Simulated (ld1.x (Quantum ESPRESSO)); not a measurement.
# PBEsol PAW dataset for lithium (Li), scalar-relativistic all-electron reference.

| Property | Result |
| --- | --- |
| Element | lithium (Li) |
| Generator | ld1.x (Quantum ESPRESSO) 7.5 |
| Type | PAW |
| Functional | PBEsol |
| Relativity | scalar-relativistic |
| Frozen core | none |
| Valence charge | 3 |
| Reference configuration | 1s2 2s1 2p0 |
| Partial waves | 1s (bound): rcut 1.00, rcutus 1.35 bohr; 2s (bound): rcut 1.00, rcutus 1.35 bohr; 2p (bound, empty): rcut 4.15, rcutus 4.40 bohr; 2p channel at 3.15 Ry: rcut 4.15, rcutus 4.40 bohr; 3d channel at -0.15 Ry: rcut 4.05, rcutus 4.40 bohr |
| Local potential | all-electron potential smoothed inside 2.40 bohr (lloc = -1) |
| Core correction | none |
| Augmentation charge | BESSEL, radius 0.70 bohr |

All-electron outer shells of the reference configuration (PBEsol, scalar-relativistic, ld1.x):

```tsv
shell	level (eV)	outermost node (bohr)	outermost maximum (bohr)
1s	-51.37	–	0.36
2s	-2.82	0.84	3.16
2p	-1.06	–	3.91
```

Calculated quality:

```json
{"Ghost test": "ghost state, extra bound levels that the all-electron valence spectrum of the same l lacks: p at -3.7 eV (d not tested); a true bound ghost makes a file unfit for plane-wave use (spherical-Bessel basis up to 400 Ry, 20 bohr box)", "Configuration tests": "test run stopped at test 2 of 4 (negative rho), 1 before it not solved; not counted: 1s2 2s0 2p0 (pseudo-atom not self-consistent, printed error -28 meV)", "Lowest eigenvalue of the overlap operator": "-0.05 (d channel); it is negative, so in a basis up to 400 Ry S is not positive definite and the file is unfit for use"}
```

Note: ghost state, extra bound levels that the all-electron valence spectrum of the same l lacks: p at -3.7 eV (d not tested). A true bound ghost makes a file unfit for plane-wave use. Its overlap operator is not positive definite in a basis up to 400 Ry (lowest eigenvalue d -0.05), so the file is unfit for use: the generalised eigenproblem breaks down once the basis is large enough, and its test numbers describe a broken file.

Generation and tests took about 1.5 s on one core of a shared server CPU.
